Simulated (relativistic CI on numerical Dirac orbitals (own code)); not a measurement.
Calculated at this level of theory: Dirac-Coulomb-Breit CI, separate exchange-only KLI orbitals for each configuration, model QED (radiative potential, 1s self-energy scaled to tabulated hydrogen-like ionisation energies), unscaled Slater integrals (own radial code, finite nucleus).

Configuration list (outside the closed core [Ar] 3d10): 4s2.4p6.4d10, 4s2.4p6.4d9.4f, 4s2.4p5.4d10.4f, 4s.4p6.4d10.4f, 4s2.4p6.4d9.5s, 4s2.4p6.4d9.5p, 4s2.4p6.4d9.5d, 4s2.4p5.4d10.5s, 4s2.4p6.4d9.5f, 4s2.4p5.4d10.5p, 4s2.4p6.4d9.5g, 4s2.4p6.4d9.6s, 4s2.4p5.4d10.5d, 4s.4p6.4d10.5s, 4s2.4p6.4d9.6p, 4s2.4p5.4d10.5f, 4s2.4p6.4d9.6d, 4p6.4d10.4f2, 4p6.4d9.4f3, 4p5.4d10.4f3, 4p6.4d9.4f2.5s, 4p6.4d9.4f2.5p, 4p6.4d9.4f2.5d. Double excitations out of closed p, d and f shells are left out; levels of such configurations are missing from the list, as are those of other unlisted configurations, and high levels can miss mixing partners. These lack a partner that the ground configuration has and come out too high: 4s2.4p5.4d10.5s, 4s2.4p6.4d9.5f, 4s2.4p5.4d10.5p, 4s2.4p6.4d9.5g, 4s2.4p6.4d9.6s.

At this charge energies of transitions that change n are usually good to better than 1 %, and those within a shell (Δn = 0) to a few per cent.

Outline of the computed level scheme of Pa XLVI. Lowest level of each configuration: 4s2.4p6.4d10 1S_0 at 0.000 eV; 4s2.4p6.4d9.4f 3P°_0 at 273.597 eV; 4s2.4p5.4d10.4f 3D_1 at 587.195 eV; 4s2.4p6.4d9.5s 3D_3 at 731.070 eV; 4s2.4p6.4d9.5p 3P°_2 at 803.587 eV.

Some strong electric-dipole decays among the lowest 45 levels: 4s2.4p6.4d9.4f 1P°_1 → 4s2.4p6.4d10 1S_0 (9.1e+12 s⁻¹); 4s2.4p6.4d9.5p 1P°_1 → 4s2.4p6.4d10 1S_0 (6.7e+12 s⁻¹); 4s2.4p5.4d10.4f 3G_3 → 4s2.4p6.4d9.4f 3H°_4 (5.9e+12 s⁻¹); 4s2.4p5.4d10.4f 3G_4 → 4s2.4p6.4d9.4f 3H°_5 (5.7e+12 s⁻¹); 4s2.4p6.4d9.5p 3D°_1 → 4s2.4p6.4d10 1S_0 (4.9e+12 s⁻¹); 4s2.4p5.4d10.4f 3F_2 → 4s2.4p6.4d9.4f 3F°_2 (3.5e+12 s⁻¹); 4s2.4p5.4d10.4f 3D_3 → 4s2.4p6.4d9.4f 3F°_3 (3.2e+12 s⁻¹); 4s2.4p5.4d10.4f 3D_3 → 4s2.4p6.4d9.4f 3D°_2 (3.0e+12 s⁻¹).

LS names give the leading component of a level, which can be under half, so a name can repeat, a term be missing and a line seem to break the LS rules.

Timing: the calculation behind this took 3.3 s on one thread of Arm Neoverse V2. The host was shared with other jobs, which can slow a run.
